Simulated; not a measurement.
Two members of one family (Series BiH2X), computed with an electronic-structure code in the gas phase; def2 core potentials for Bi, no spin–orbit coupling. The two geometries come from different levels. Binding counts from free atoms in the multiplicity of their measured ground term, without zero-point energy. A dash marks a value that wasn't run or was left out as unsound. The structures are stationary points that may keep the symmetry of their start.

First: BiH2Br (singlet, charge 0, r2SCAN-D4/def2-TZVP geometry).

```tsv
atom	x (Å)	y (Å)	z (Å)
Bi1	-0.5454	-0.5456	-0.4014
H2	-1.1719	0.4184	0.9784
H3	-0.1047	0.9820	-1.2363
Br4	1.8220	-0.8548	0.6594
```

```json
{"level": "LDA (SPW92)/def2-TZVP", "HOMO (eV)": "-6.60", "LUMO (eV)": "-3.02", "gap (eV)": "3.58", "vertical IE (eV)": "–", "vertical triplet (eV)": "–", "binding per atom (eV)": "2.39"}
{"level": "PBE-D4/def2-SVP", "HOMO (eV)": "-6.24", "LUMO (eV)": "-2.62", "gap (eV)": "3.62", "vertical IE (eV)": "–", "vertical triplet (eV)": "–", "binding per atom (eV)": "2.00"}
{"level": "PBE-D4/def2-TZVP", "HOMO (eV)": "-6.45", "LUMO (eV)": "-2.76", "gap (eV)": "3.69", "vertical IE (eV)": "9.46", "vertical triplet (eV)": "3.60", "binding per atom (eV)": "2.04"}
{"level": "r2SCAN-D4/def2-TZVP", "HOMO (eV)": "-6.75", "LUMO (eV)": "-2.57", "gap (eV)": "4.18", "vertical IE (eV)": "9.63", "vertical triplet (eV)": "3.70", "binding per atom (eV)": "1.97"}
{"level": "LC-ωPBE/def2-TZVP", "HOMO (eV)": "-10.13", "LUMO (eV)": "-0.02", "gap (eV)": "10.11", "vertical IE (eV)": "–", "vertical triplet (eV)": "–", "binding per atom (eV)": "1.84"}
```

Second: BiH2F (singlet, charge 0, PBE-D4/def2-TZVP geometry).

```csv
atom,x (Å),y (Å),z (Å)
Bi1,-0.291,0.069,0.726
H2,-0.851,-1.205,-0.442
H3,1.428,-0.425,0.395
F4,-0.285,1.562,-0.679
```

Task: Estimate the same table for the second.

Result: 
| level | HOMO (eV) | LUMO (eV) | gap (eV) | vertical IE (eV) | vertical triplet (eV) | binding per atom (eV) |
| --- | --- | --- | --- | --- | --- | --- |
| LDA (SPW92)/def2-TZVP | -7.06 | -2.83 | 4.22 | – | – | 2.80 |
| PBE-D4/def2-SVP | -6.62 | -2.27 | 4.34 | – | – | 2.32 |
| PBE-D4/def2-TZVP | -6.90 | -2.56 | 4.34 | 10.19 | 4.05 | 2.39 |
| r2SCAN-D4/def2-TZVP | -7.22 | -2.29 | 4.93 | 10.32 | 4.15 | 2.28 |
| LC-ωPBE/def2-TZVP | -10.59 | 0.33 | 10.92 | – | – | 2.21 |

Time and hardware: 22 timed runs behind this (inputs of 4 atoms) took 0.35 to 4.2 s of wall time each (median 1 s), on 2 threads of Arm Neoverse V1 or Intel Xeon 6975P-C. Among them: PBE-D4/def2-SVP single point (2 runs), 0.35 to 0.45 s each; LC-wPBE/def2-TZVP single point (2 runs), 0.8 to 0.95 s each; PBE-D4/def2-TZVP single point (6 runs), 0.55 to 1.3 s each; r2SCAN-D4/def2-TZVP single point (6 runs), 1 to 3.1 s each; PBE-D4/def2-TZVP relaxation, 4 s; r2SCAN-D4/def2-TZVP relaxation, 4.2 s. Launch command: `dft run in.yaml --threads 2 --pin off --events-out ev --progress --plain --max-ram 4352MiB`. Each time covers all that its run computed. The hosts were shared, and the program was a development build.
